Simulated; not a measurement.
Zr IV, configuration [Kr] 5s1 (not the ground configuration). All-electron calculation, scalar-relativistic Kohn-Sham, BLYP, spin-polarised, spherical densities, finite nucleus; open shells are filled with parallel spins first (spin-orbit coupling, left out, can overturn this in heavy ions); Fermi nuclear charge, rms radius 4.2694 fm. Program: a radial shooting solver on a logarithmic mesh with Libxc functionals.

Unscreened Slater integrals over Kohn-Sham orbitals (hartree). They are taken over the spin-up orbitals. Empty in this configuration: 4d.

| integral | value |
|---|---|
| F0(5s,5s) | 0.31614 |
| F0(5s,4p) | 0.38829 |
| G1(5s,4p) | 0.034659 |
| F0(5s,4s) | 0.39401 |
| G0(5s,4s) | 0.022530 |
| F0(5s,3d) | 0.42709 |
| G2(5s,3d) | 0.012816 |
| F0(5s,4d) | 0.36787 |
| G2(5s,4d) | 0.082771 |
| F0(4p,4p) | 0.67791 |
| F2(4p,4p) | 0.35767 |
| F0(4p,4s) | 0.71228 |
| G1(4p,4s) | 0.48286 |
| F0(4p,3d) | 0.87740 |
| F2(4p,3d) | 0.20119 |
| G1(4p,3d) | 0.065542 |
| G3(4p,3d) | 0.062790 |
| F0(4p,4d) | 0.57102 |
| F2(4p,4d) | 0.27898 |
| G1(4p,4d) | 0.34427 |
| G3(4p,4d) | 0.21026 |
| F0(4s,4s) | 0.75337 |
| F0(4s,3d) | 0.95880 |
| G2(4s,3d) | 0.080440 |
| F0(4s,4d) | 0.59032 |
| G2(4s,4d) | 0.24324 |
| F0(3d,3d) | 2.0171 |
| F2(3d,3d) | 0.98689 |
| F4(3d,3d) | 0.62550 |
| F0(3d,4d) | 0.67877 |
| F2(3d,4d) | 0.11810 |
| F4(3d,4d) | 0.050345 |
| G0(3d,4d) | 0.039053 |
| G2(3d,4d) | 0.043064 |
| G4(3d,4d) | 0.032168 |
| F0(4d,4d) | 0.50379 |
| F2(4d,4d) | 0.25621 |
| F4(4d,4d) | 0.16818 |

Run time: the run behind this took 0.22 s (wall time) on one thread (processor not recorded).
